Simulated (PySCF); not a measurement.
This PySCF input asks for the NMR shieldings of `C(/C)=C\PCC#N`, C5H8NP; the geometry comes from GFN2-xTB.

```python
import basis_set_exchange as bse
import numpy as np
from pyscf import gto, dft
from pyscf.prop import nmr

atoms = """
C     2.520287    0.753102   -0.154156
C     1.299863    0.245697   -0.836241
C     0.431119   -0.603181   -0.301565
P    -1.052345   -1.136064   -1.204976
C    -2.321950   -0.483046    0.036129
C    -2.329893    0.948132   -0.026177
N    -2.303151    2.089962   -0.087973
H     2.612871    0.342646    0.848703
H     2.483089    1.839967   -0.090218
H     3.406734    0.488658   -0.730235
H     1.132556    0.614008   -1.840613
H     0.574846   -0.987355    0.703131
H    -1.087971   -2.429820   -0.655661
H    -3.307703   -0.869346   -0.236731
H    -2.062765   -0.805371    1.049016
"""
names = dict.fromkeys(["C", "P", "N", "H"], "pcSseg-1")
basis = {el: gto.basis.parse(bse.get_basis(n, elements=[el], fmt="nwchem")) for el, n in names.items()}
mol = gto.M(atom=atoms, basis=basis, charge=0, verbose=0)
mf = dft.RKS(mol, xc="PBE0")
mf.grids.level = 2
mf.grids.alignment = dft.numint.BLKSIZE   # the property module wants whole blocks of grid points
mf.conv_tol = 1e-9
mf.kernel()

calc = nmr.RKS(mf)   # GIAO
C = mf.mo_coeff
Co = C[:, mf.mo_occ > 0]
resp = mf.gen_response(singlet=True, hermi=2)
def vind(x):   # induced exchange potential for any number of trial vectors
    d = np.einsum("pi,xij,qj->xpq", C, 2 * x.reshape(-1, C.shape[1], Co.shape[1]), Co, optimize=True)
    return np.einsum("xpq,pi,qj->xij", resp(d - d.transpose(0, 2, 1)), C, Co, optimize=True).ravel()
mo1, _ = nmr.rhf.solve_mo1(calc, with_cphf=vind)
sigma = calc.kernel(mo1)
for i, s in enumerate(sigma):   # ppm
    w = np.linalg.eigvalsh((s + s.T) / 2)
    print("%2d %-2s iso %8.1f  s11 %8.1f  s22 %8.1f  s33 %8.1f" % (i, mol.atom_pure_symbol(i), w.mean(), *w))
```

Question: Give the expected output.

Answer: 
```
 0 C  iso    161.8  s11    147.5  s22    152.8  s33    185.2
 1 C  iso     26.1  s11   -100.9  s22     29.5  s33    149.6
 2 C  iso     57.4  s11    -45.4  s22     68.1  s33    149.5
 3 P  iso    416.2  s11    352.3  s22    428.3  s33    468.0
 4 C  iso    173.7  s11    161.0  s22    177.8  s33    182.4
 5 C  iso     64.5  s11    -52.4  s22    -45.2  s33    291.0
 6 N  iso    -33.0  s11   -204.3  s22   -195.8  s33    301.0
 7 H  iso     29.7  s11     26.0  s22     29.4  s33     33.7
 8 H  iso     29.5  s11     25.9  s22     27.5  s33     35.1
 9 H  iso     29.6  s11     26.0  s22     27.2  s33     35.6
10 H  iso     24.8  s11     21.7  s22     23.6  s33     29.1
11 H  iso     25.3  s11     22.5  s22     24.3  s33     29.1
12 H  iso     27.6  s11     23.7  s22     25.8  s33     33.4
13 H  iso     29.5  s11     24.5  s22     27.3  s33     36.9
14 H  iso     29.0  s11     24.3  s22     27.8  s33     35.0
```

These numbers come from an equivalent density-fitted implementation of the same equations, which agrees with the script to about 0.01 ppm for H and up to a few tenths of a ppm for heavy atoms, so last digits may differ.

Size and cost of the density-fitted run: 166 basis functions, about 60 core-seconds.
